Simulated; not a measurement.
Reactions of C2H8ClNOSi, SMILES `CO[Si](C)(N)Cl`.

Program: an electronic-structure code. Geometries: PBE0-D4/def2-TZVP. ΔE: electronic, gas phase. CCSD(T)/CBS adds triple-zeta CCSD(T) − MP2 to the extrapolated MP2 energy (def2 sets, frozen cores). This one scheme is used for every species, atoms too. Functionals use def2-TZVPP. Open shells (•) are unrestricted, without spin–orbit coupling. Spin–orbit coupling would lower the free atoms: a little for C, Cl, O, Si. For Br, Ge outer-core shells are correlated without core-valence functions, so the limit isn't a true one: a few kJ/mol of doubt a bond, and 10 to 20 or more in all where bonds break to atoms. Scalar relativity is left out up to krypton. Each species was taken in one conformer, which may not be the lowest.

```json
{"reaction": "`CO[Si](C)(N)Cl` + `[SH][GeH2][Cl]` → `CO[SiH](N)Cl` + `[CH3][GeH]([SH])[Cl]`", "CCSD(T)/CBS(def2) (kJ/mol)": "10"}
{"reaction": "`CO[Si](C)(N)Cl` + H₂O → `C[Si](N)(O)Cl` + CH₃OH", "CCSD(T)/CBS(def2) (kJ/mol)": "6"}
{"reaction": "`CO[Si](C)(N)Cl` + `[F][Al]([F])[Br]` → `C[Si](N)(F)Cl` + `C[O][Al]([F])[Br]`", "CCSD(T)/CBS(def2) (kJ/mol)": "6"}
{"reaction": "`CO[Si](C)(N)Cl` + SiH₄ → `CO[Si](N)([SiH3])Cl` + CH₄", "CCSD(T)/CBS(def2) (kJ/mol)": "10"}
{"reaction": "`CO[Si](C)(N)Cl` → 2 C• + Cl• + 8 H• + N• + O• + Si•", "CCSD(T)/CBS(def2) (kJ/mol)": "5328"}
{"reaction": "`CO[Si](C)(N)Cl` + H₂ → `C[SiH](N)Cl` + CH₃OH", "CCSD(T)/CBS(def2) (kJ/mol)": "?"}
{"reaction": "`CO[Si](C)(N)Cl` + `FB(Cl)Br` → `C[Si](N)(Cl)Cl` + `COB(F)Br`", "CCSD(T)/CBS(def2) (kJ/mol)": "-54"}
{"reaction": "`CO[Si](C)(N)Cl` + `C=NC(=N)S` → `C[Si](N)(S)Cl` + `C=NC(=N)OC`", "CCSD(T)/CBS(def2) (kJ/mol)": "17"}
{"reaction": "`CO[Si](C)(N)Cl` → `C[SiH](N)Cl` + `C=O`", "CCSD(T)/CBS(def2) (kJ/mol)": "?"}
{"reaction": "`CO[Si](C)(N)Cl` → `C[Si]Cl` + `CON`", "CCSD(T)/CBS(def2) (kJ/mol)": "?"}
```

Fill in the missing values. (Estimate.)

The program gave: `CO[Si](C)(N)Cl` + H₂ → `C[SiH](N)Cl` + CH₃OH: +97.0 kJ/mol; `CO[Si](C)(N)Cl` → `C[SiH](N)Cl` + `C=O`: +222.0 kJ/mol; `CO[Si](C)(N)Cl` → `C[Si]Cl` + `CON`: +592.8 kJ/mol.

Largest T1 diagnostic: 0.015, for `C=O`.

Wall times of runs on species here (2 to 14 atoms): PBE0-D4/def2-TZVPP single point (24 runs), 0.05 to 4.9 s each on 2 to 4 threads, plus one NVIDIA H100 GPU for 2 of the runs; PBE0-D4/def2-TZVP vibrational analysis (21 runs), 0.15 s to 3.4 min each on 2 to 4 threads, plus one NVIDIA H100 GPU for 2 of the runs. They ran on various AMD EPYC and Arm Neoverse processors (where recorded). Some hosts and some GPUs were shared with other jobs. The program was a development build.
